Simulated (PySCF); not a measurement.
# AtC: energy against distance

Set-up: At def2-SVP with ECP60, C def2-SVP; scalar-relativistic core potentials (PySCF 2.14). Energies in eV from At + C in their ground configurations at the same level. State: ²Π (doublet), unpaired electrons π ↑.

| R (Å) | UHF-SCS-MP2 | r²SCAN0 | ωB97X |
| --- | --- | --- | --- |
| 1.853 | -0.812 | -1.303 | -1.290 |
| 1.940 | -1.389 | -1.871 | -1.840 |
| 2.026 | -1.707 | -2.178 | -2.129 |
| 2.090 | -1.822 | -2.285 | -2.223 |
| 2.155 | -1.857 | -2.312 | -2.239 |
| 2.220 | -1.824 | -2.281 | -2.196 |
| 2.306 | -1.656 | -2.171 | -2.073 |
| 2.414 | -1.289 | -1.961 | -1.850 |
| 2.543 | -0.905 | -1.654 | -1.533 |
| 2.715 | -0.577 | -1.231 | -1.128 |

Q: Put a parabola through the three lowest points of the r²SCAN0 curve and estimate Re, k and ωe (reduced mass 11.35 u; 1 eV/Å² = 0.16022 mdyn/Å; ωe = 1302.8·√(k/μ) cm⁻¹).

A: Through R = 2.09, 2.155, 2.22 Å the second-order coefficient is 6.86 eV/Å², so Re ≈ 2.153 Å, k ≈ 2.20 mdyn/Å and ωe ≈ 573 cm⁻¹. A polynomial fit of higher order to the unrounded r²SCAN0 energies gives Re = 2.150 Å, k = 2.32 mdyn/Å, ωe = 590 cm⁻¹; anharmonicity and rounding make the difference.

The higher-order fit for each curve: r²SCAN0: Re = 2.150 Å, ωe = 590 cm⁻¹, De = 2.31 eV; ωB97X: Re = 2.138 Å, ωe = 602 cm⁻¹, De = 2.24 eV. UHF-SCS-MP2 gave no clean fit.

Correlated steps freeze 5 core orbitals. Correlated levels converge slowly with the basis: in double zeta they bind strong bonds too weakly, by up to about 1 eV, and carry superposition errors of some tenths. ⟨S²⟩ of the unrestricted solution departs from its pure value on part of the curve, where spin states mix. These are scalar-relativistic numbers at best; spin–orbit coupling would shift them, the dissociation energy most. The state was picked by a PBE0 search and need not be the measured ground state.
